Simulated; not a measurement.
Species: the curium ion Cm2+. Configuration: [Rn] 5f7.5 7p0.5 (fractional occupations, a model configuration). Calculated with a radial shooting solver on a logarithmic mesh with Libxc functionals: scalar-relativistic Kohn-Sham, SOGGA, spin-unpolarised, spherical densities, point nucleus.

Unscreened Slater integrals over Kohn-Sham orbitals (eV). Empty in this configuration: 7s.

\begin{tabular}{lr}
integral & value \\ \hline
F0(7p,7p) & 5.6218 \\
F2(7p,7p) & 3.1205 \\
F0(7p,5f) & 7.2041 \\
F2(7p,5f) & 1.3152 \\
G2(7p,5f) & 0.35494 \\
G4(7p,5f) & 0.31862 \\
F0(7p,6p) & 7.0176 \\
F2(7p,6p) & 1.7765 \\
G0(7p,6p) & 0.31796 \\
G2(7p,6p) & 0.44426 \\
F0(7p,6s) & 7.1598 \\
G1(7p,6s) & 0.58423 \\
F0(7p,7s) & 6.2529 \\
G1(7p,7s) & 3.4900 \\
F0(5f,5f) & 20.159 \\
F2(5f,5f) & 9.8907 \\
F4(5f,5f) & 6.4123 \\
F6(5f,5f) & 4.6910 \\
F0(5f,6p) & 16.340 \\
F2(5f,6p) & 7.3013 \\
G2(5f,6p) & 4.9681 \\
G4(5f,6p) & 3.6335 \\
F0(5f,6s) & 18.853 \\
G3(5f,6s) & 6.0301 \\
F0(5f,7s) & 9.2242 \\
G3(5f,7s) & 0.62532 \\
F0(6p,6p) & 14.605 \\
F2(6p,6p) & 7.9927 \\
F0(6p,6s) & 16.011 \\
G1(6p,6s) & 9.8605 \\
F0(6p,7s) & 8.9050 \\
G1(6p,7s) & 0.98840 \\
F0(6s,6s) & 18.143 \\
F0(6s,7s) & 9.1450 \\
G0(6s,7s) & 0.40400 \\
F0(7s,7s) & 7.3530 \\
\end{tabular}

Derived for the open shells (J is the average intra-shell exchange parameter used in DFT+U). 5f: F4/F2 = 0.648, F6/F2 = 0.474, J = (286 F2 + 195 F4 + 250 F6)/6435 = 0.8161 eV. 7p: J = F2/5 = 0.6241 eV.

Time and hardware: the run behind this took 0.25 s of wall time on one thread (processor not recorded).
